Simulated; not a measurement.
Hs XI, 98 electrons, occupied as [Rn] 5f12. Method: Dirac Kohn-Sham, PBEsol, spin-unpolarised, spherical densities, finite nucleus; open shells are shared between the two j in proportion to 2j + 1; Fermi nuclear charge, rms radius 5.97 fm (estimated from 0.836 A^(1/3) + 0.57 fm); computed with a radial shooting solver on a logarithmic mesh with Libxc functionals.

Radial electron density D(r) = 4 pi r^2 rho(r):

r (bohr),D(r) (e/bohr)
0.001267,74.39
0.001463,85.45
0.00169,97.45
0.001952,110.2
0.002236,122.8
0.002582,136.3
0.002982,149.6
0.003444,162.0
0.003977,172.8
0.004593,181.4
0.005305,187.0
0.006078,189.0
0.007019,187.7
0.008106,182.9
0.009362,175.9
0.01081,168.1
0.01249,161.9
0.01442,159.8
0.01652,163.1
0.01908,172.8
0.02204,187.3
0.02545,202.9
0.02939,214.3
0.03394,216.9
0.0392,209.1
0.04491,195.6
0.05186,182.5
0.0599,179.4
0.06917,190.1
0.07989,208.0
0.09226,219.0
0.1066,211.1
0.1221,187.1
0.141,159.7
0.1628,148.6
0.188,157.1
0.2172,168.5
0.2508,161.3
0.2896,131.4
0.3318,96.94
0.3832,72.76
0.4426,65.89
0.5111,66.15
0.5903,62.44
0.6817,52.58
0.7873,40.69
0.902,30.70
1.042,21.90
1.203,14.36
1.389,8.151
1.605,3.798
1.853,1.393
2.14,0.3880
2.452,0.08645
2.832,0.01224
3.27,0.001124

D(r) has 5 maxima, at r = 0.00618, 0.0326, 0.0938, 0.224, 0.503 bohr, and minima at 0.0142, 0.0575, 0.163, 0.453 bohr, inside which lie 2.19, 10.62, 30.32, 64.06 electrons.

Run time: the calculation behind this took 0.17 s (wall time) on one thread (processor not recorded).
